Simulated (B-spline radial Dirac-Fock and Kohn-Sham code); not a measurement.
## Core and valence levels of Bk⁶⁶⁺

System: the Bk⁶⁶⁺ ion, [Ar] 3d10 4s2 4p1; nuclear rms radius 5.8153 fm (A = 247).

Level of theory: multi-electron Dirac-Fock with separately optimised hole states, Breit and Lamb-shift corrections added in first order; a radial atomic solver. Correlation energy is missing from these numbers. Energies are counted from the vacuum level.

All terms are in eV, carry their sign (relaxation lowers the binding energy) and add up to the binding energy; ⟨r⟩ is the mean radius of the orbital in the initial state.

```tsv
subshell	−ε (Koopmans)	relaxation	Gaunt	retardation	self-energy	vacuum polarisation	binding energy	⟨r⟩ (bohr)
K	136857.5	-63.15	-638.46	61.23	-425.21	115.07	135907.0	0.013
L1	29685.1	-22.88	-81.79	6.62	-72.58	19.09	29533.6	0.052
L2	28813.8	-28.33	-135.62	12.18	-8.52	2.74	28656.2	0.042
L3	23788.9	-22.10	-84.03	20.45	-6.92	-0.53	23695.8	0.053
M1	10618.1	-4.17	-19.02	1.78	-17.78	4.68	10583.6	0.133
M2	10231.0	-5.17	-30.24	2.41	-2.65	0.76	10196.1	0.125
M3	8994.4	-3.72	-18.73	4.73	-2.08	-0.17	?	0.143
M4	8422.7	-5.39	-14.31	1.54	0.93	-0.19	8405.3	0.122
M5	8177.7	-4.77	-10.53	1.68	0.33	-0.18	8164.2	0.128
N1	5201.8	-0.43	-6.80	0.77	-6.11	1.61	5190.9	0.264
N2,3	4761.1	-0.39	-7.82	1.57	-0.81	0.05	4753.7	0.284
```

Question: Which binding energy belongs in the row of M3?

Answer: 8974.5 eV, the sum of the terms in that row (to rounding).

For the deepest level, K (1s), the Breit terms make up -0.425 % of the binding energy, QED -0.228 % and orbital relaxation -0.046 %.

Going to the tabulated ground configuration of the next ion removes an electron from N2,3 (4p), computed at 4753.7 eV. NIST lists 5040 ± 40 eV as the ionisation energy of this species (theoretical), +286.32 eV from the computed value. Where a p, d or f shell is open in either ion the computed value averages over both j values and all terms, while the table refers to the lowest levels; that difference holds spin-orbit splitting (largest in heavy or highly charged ions), term energies where several electrons share open shells, and correlation, and it can reach 10 % or more.
